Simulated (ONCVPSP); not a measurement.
**Configuration tests for Pa (ONCV)**

ONCVPSP 4.0.1 input, shortened (lines: element, Z, core and valence counts, functional; n l f; lmax; l rc ep ncon nbas qcut; lloc lpopt rc5 dvloc0; l nproj debl; icmod fcfact rcfact), LDA (Perdew-Wang 92), scalar-relativistic:

```
  Pa 91.00   13    5  -001012      upf
    1    0    2.00
    2    0    2.00
    2    1    6.00
    3    0    2.00
    3    1    6.00
    3    2   10.00
    4    0    2.00
    4    1    6.00
    4    2   10.00
    4    3   14.00
    5    0    2.00
    5    1    6.00
    5    2   10.00
    5    3    1.00
    6    0    2.00
    6    1    6.00
    6    2    2.00
    7    0    2.00
    3
    0    2.40    0.00    4    8    4.40
    1    1.90    0.00    5    8    4.20
    2    3.75    0.00    3    7    4.80
    3    1.90    0.00    4    8    9.50
    4    3    1.75    4.00
    0    2    2.50
    1    2    0.70
    2    2    2.90
    3    2    3.20
    0    0.00    0.00
```

In the p channel the program set the typed energies aside and used -0.901, 0.250 Ha.

Energies are relative to the spin-unpolarised reference configuration 5f1 6s2 6p6 6d2 7s2; without spin polarisation the order of configurations can differ from experiment.

Q: Give the all-electron excitation energy and the error of the potential for: 5f2 6s2 6p6 6d1 7s2; 5f2 6s2 6p6 6d1 7s1; 5f2 6s2 6p6 6d1 7s0; 5f2 6s2 6p6 6d0 7s2 7p1.

A:

```
  valence configuration  charge  ΔE all-electron (eV)  error AE − PS (meV)
    5f2 6s2 6p6 6d1 7s2       0                -1.048                  -26
    5f2 6s2 6p6 6d1 7s1      +1                 5.752                  -12
    5f2 6s2 6p6 6d1 7s0      +2                17.863                 +6.5
5f2 6s2 6p6 6d0 7s2 7p1       0                 0.622                  -47
```

Levels in the configuration 5f2 6s2 6p6 6d1 7s1:

| level | all-electron (eV) | pseudo (eV) |
| --- | --- | --- |
| 5f | -8.476 | -8.543 |
| 6s | -51.939 | -51.737 |
| 6p | -28.540 | -28.553 |
| 6d | -8.021 | -8.037 |
| 7s | -9.389 | -9.368 |

Cost: the ONCVPSP run behind this took 7.6 s of wall time on one thread (processor not recorded).
